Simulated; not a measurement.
Reaction (redistribution): `N[SiH2]OBF` + `O=[CH][AlH][F]` → `F[BH][AlH][F]` + `N[SiH2]OC=O`

Calculated with an electronic-structure code (gas phase, PBE0-D4/def2-TZVP geometries, no zero-point term in ΔE). CBS: MP2 limit from def2 TZ/QZ plus the TZ coupled-cluster correction, frozen cores. DFT in def2-TZVPP. B3LYP here is the variant with VWN-RPA as its local correlation; programs differ in this. Each species was taken in one conformer, which may not be the lowest.

```csv
level,ΔE (kJ/mol),difference from CCSD(T)/CBS
PBE0-D4,132.5,-16.4
B3LYP-D4,145.4,-3.5
ωB97X-V,136.2,-12.7
ωB97M-V,147.0,-1.9
B3LYP,145.9,-3.0
HF/def2-TZVPP,148.9,0.0
MP2/def2-TZVPP,151.1,2.2
CCSD(T)/def2-TZVPP,146.5,-2.4
HF/def2-QZVPP,150.2,1.3
MP2/def2-QZVPP,152.9,4.0
CCSD(T)/CBS,148.9,0
```

Largest T1 diagnostic among the species: 0.015.

From PBE to PBE0 (25 % exact exchange), in def2-TZVPP and without D4, ΔE moves by +3.4 kJ/mol.

CCSD(T)/CBS has its own doubt, a few kJ/mol and more with outer-core shells, so smaller differences from it don't rank the levels.

Wall-clock times of runs on species here (6 to 10 atoms): PBE0-D4/def2-TZVPP single point (4 runs), 1.4 to 3.6 s each; PBE0-D4/def2-TZVP relaxation (4 runs), 14 s to 2.7 min each. They ran on 2 to 4 threads of various Arm Neoverse and Intel Xeon processors. The hosts were shared, so the times are rough. The program was a development build.
